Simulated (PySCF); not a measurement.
**(Cl2Ga-mu-NH2)3: computed shieldings and shifts**

(Cl2Ga-mu-NH2)3, Cl6Ga3H6N3, point group C1.

Cartesian coordinates in Å; atom numbers follow the order of the lines, from 1:
```xyz
18

Ga    1.7993   -0.4194   -0.2287
Cl    2.3457    1.5197    0.5819
Cl    3.3127   -1.8327   -0.8150
N     0.7389    0.1155   -1.7987
Ga   -1.1405    0.5221   -1.3783
Cl   -1.9828   -1.4780   -1.3528
Cl   -1.9058    2.0055   -2.7363
N    -1.1088    1.2250    0.4590
Ga   -0.7843   -0.1103    1.8859
Cl   -2.6035   -1.1919    2.2700
Cl    0.1621    0.8291    3.5736
N     0.5220   -1.2937    0.9857
H     0.7361   -0.6281   -2.5017
H     1.2036    0.9174   -2.2319
H    -1.9977    1.6953    0.6487
H    -0.3815    1.9442    0.5474
H     1.0474   -1.8057    1.6992
H    -0.0192   -1.9972    0.4698
```

GIAO calculations in PySCF 2.14.0 with density-fitted response routines on the PBE0-D3(BJ)/def2-SVP structure: isolated species, non-relativistic, equivalent atoms averaged; basis pcSseg-1 (pcSseg-2 on Ga).

(1) Give the isotropic shieldings (ppm) with B3LYP, PBE, PBE0.

(2) And the chemical shifts, against references computed in the same way?

(3) Which part of the shielding of Ga1/Ga5/Ga9 depends on the functional?

Answers

(1) 
```json
{"atoms": "Ga1/Ga5/Ga9", "environment": "Ga bonded to 2 Cl, 2 N", "B3LYP": "1429", "PBE": "1382", "PBE0": "1457"}
{"atoms": "Cl2/Cl3/Cl6/Cl7/Cl10/Cl11", "environment": "chlorine bonded to Ga", "B3LYP": "926", "PBE": "900", "PBE0": "943"}
{"atoms": "N4/N8/N12", "environment": "nitrogen bonded to 2 Ga, 2 H", "B3LYP": "207.6", "PBE": "202.9", "PBE0": "215.3"}
{"atoms": "H13/H14/H15/H16/H17/H18", "environment": "hydrogen on a nitrogen bonded to 2 Ga", "B3LYP": "29.61", "PBE": "29.36", "PBE0": "29.50"}
{"atoms": "HOMO–LUMO gap (eV)", "environment": "–", "B3LYP": "6.89", "PBE": "5.15", "PBE0": "7.49"}
```

(2) 
| atoms | nucleus, reference | B3LYP | PBE | PBE0 |
| --- | --- | --- | --- | --- |
| Ga1/Ga5/Ga9 | ⁷¹Ga, [Ga(H2O)6]3+ | 370 | 365 | 360 |
| Cl2/Cl3/Cl6/Cl7/Cl10/Cl11 | ³⁵Cl, HCl | 5 | 34 | 0 |
| N4/N8/N12 | ¹⁵N, NH3 | 55.9 | 62.2 | 50.4 |
| H13/H14/H15/H16/H17/H18 | ¹H, TMS | 1.77 | 1.84 | 1.77 |

(3) Diamagnetic: B3LYP 2645, PBE 2646, PBE0 2645 ppm; paramagnetic: B3LYP -1216, PBE -1264, PBE0 -1189 ppm. The diamagnetic part, set mainly by inner electrons, hardly moves; the paramagnetic part goes with low-lying magnetically allowed excitations and carries the spread.

Relativistic effects, spin–orbit coupling among them, are left out; they matter for Ga and for the light atoms bonded to it. Experimental scales use liquid or dissolved standards, which lie at an offset from isolated NH3 (liquid NH3: subtract about 20 ppm).

Wall times with 18 atoms in the input: PBE/pcSseg-1 Ga:pcSseg-2 NMR shielding, 91 s; B3LYP/pcSseg-1 Ga:pcSseg-2 NMR shielding, 1.7 min; PBE0/pcSseg-1 Ga:pcSseg-2 NMR shielding, 2 min. They ran on 2 threads of Intel Xeon 6975P-C. Each time covers all that its run computed. The hosts were shared with other jobs.
